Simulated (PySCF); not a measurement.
All of these have the formula C2H5F3OSi. Level of theory: PySCF, TDDFT CAM-B3LYP/def2-SVPD, vertical, gas phase, core orbitals frozen in the response. Geometries: GFN2-xTB; one conformer of each isolated species. Triplets are in the Tamm–Dancoff approximation. 'Strongest' means the level of largest summed f among the lowest 8 singlets; it needn't be the same kind of state in each.

Task: Rank by computed energy of the strongest computed level, lowest first.
A. `O([SiH2]C(F)(F)F)C`
B. `F[SiH2]OCC(F)F`
C. `CO[Si](F)(F)CF`
D. `C[Si@H](O)C(F)(F)F`
E. `F[Si](F)(F)OCC`

Result: D (8.64 eV), B (8.95 eV), A (9.24 eV), C (9.37 eV), E (10.27 eV).

| SMILES | strongest (eV) | gap (eV) | f (strongest) | HOMO (eV) | T1 (eV) | S1 mainly |
| --- | --- | --- | --- | --- | --- | --- |
| C[Si@H](O)C(F)(F)F | 8.64 | 10.96 | 0.07 | -10.38 | 7.30 | H→L (82%) |
| F[SiH2]OCC(F)F | 8.95 | 11.70 | 0.06 | -10.71 | 7.81 | H→L (70%) |
| CO[SiH2]C(F)(F)F | 9.24 | 10.87 | 0.13 | -10.32 | 6.92 | H→L (92%) |
| CO[Si](F)(F)CF | 9.37 | 11.27 | 0.05 | -10.50 | 7.17 | H→L (73%) |
| CCO[Si](F)(F)F | 10.27 | 11.63 | 0.11 | -10.93 | 8.10 | H→L (90%) |

H and L stand for HOMO and LUMO.

Without π bonds the low states are Rydberg-like; a valence basis with one diffuse set may place them up to an eV too high.

Run times: 5 timed runs behind this (TDDFT CAM-B3LYP/def2-SVPD; inputs of 12 atoms) took 65 to 73 s of wall time each (median 72 s), on one thread of Arm Neoverse N1. The hosts were shared, so the times are rough.
